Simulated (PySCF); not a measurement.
Q: Write Cartesian coordinates for Pd(AsH3)3(CO), `[O+]#[C-]->[Pd](<-[AsH3])(<-[AsH3])<-[AsH3]` as optimised with PBE0-D3(BJ)/def2-SVP. (Singlet state.)

A: 
```xyz
15
CH9As3OPd angstrom
Pd    -0.4069   -0.5874   -0.2203
As    -0.2118   -0.3029    2.2469
H      0.5776   -1.2764    3.1084
H     -1.4441   -0.3414    3.1368
H      0.3691    0.9309    2.9272
As     1.9628   -0.5685   -0.9780
H      2.9159   -1.7077   -0.6526
H      2.9700    0.5144   -0.6087
H      2.3196   -0.5395   -2.4558
As    -1.1849    1.6667   -0.9284
H     -2.5958    2.1442   -0.6218
H     -1.2476    2.0688   -2.3938
H     -0.5375    2.9752   -0.4906
C     -1.4517   -2.0811   -0.8262
O     -2.0674   -2.9714   -1.1993
```

Orientation and origin are arbitrary. Atoms count from 1 in this order. As2 (arsenic bonded to Pd and 3 H) has angles from 93.9° to 124.4°. Pd1 (palladium bonded to 3 As and C) is distorted tetrahedral (angles from 101.7° to 116.4°). All 3 As–Pd bonds measure 2.487 to 2.491 Å.

Bonds between heavy atoms (Å): Pd1–As2 2.491, Pd1–As6 2.488, Pd1–As10 2.487, Pd1–C14 1.921, C14–O15 1.145.

The calculation used PySCF, PBE0-D3(BJ)/def2-SVP geometry optimisation, gas phase, def2 core potentials past Kr.

Point group: near Cs, missed by 0.19 Å at most; the miss may be what the optimiser left on a soft mode. No frequency check.

The PBE0-D3(BJ)/def2-SVP geometry optimisation behind this (15 atoms in its input) took 10 min (wall time) on one thread of Arm Neoverse V1, with a peak memory of 1.3 GiB. The host was shared, so the time is rough.
